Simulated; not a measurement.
Values are calculated unless marked as measured or tabulated.
The mean radii <r> (bohr) of the occupied orbitals of an atom or ion are listed with their occupations. Code: a radial shooting solver on a logarithmic mesh with Libxc functionals. Model: non-relativistic Kohn-Sham, SCAN, spin-polarised, spherical densities, point nucleus; meta-GGA in the generalised Kohn-Sham scheme.

orbital  occ.      <r>
1s up       1  0.01453
1s down     1  0.01453
2s up       1  0.06050
2s down     1  0.06050
2p up       3  0.05095
2p down     3  0.05095
3s up       1   0.1492
3s down     1   0.1492
3p up       3   0.1411
3p down     3   0.1411
3d up       5   0.1217
3d down     5   0.1217
4s up       1   0.3110
4s down     1   0.3110
4p up       3   0.3088
4p down     3   0.3088
4d up       5   0.3015
4d down     5   0.3015
4f up       7   0.2814
4f down     7   0.2814
5s down     1   0.6228
5s up       1   0.6227
5p down     3   0.6424
5p up       3   0.6423
5d down     5   0.6930
5d up       5   0.6929
6s down     1    1.389
6s up       1    1.388
5f up       7   0.8768
5f down     7   0.8761
6p down     3    1.529
6p up       3    1.533
7p up       1    3.609

Name the element and its charge. Open shells, if any, are filled with parallel spins first.

Answer. Z = 104, rutherfordium, charge +3: Rf3+ in [Rn] 5f14 7p1. The 1s radius gives Z: for a bare nucleus <r> = 1.5/Z, 0.01442 bohr for Z = 104, and screening makes it slightly larger (0.01453 here). The occupations add up to 101, and the charge is Z minus that.

Run time: the calculation behind this needed 0.34 s on one thread (processor not recorded).
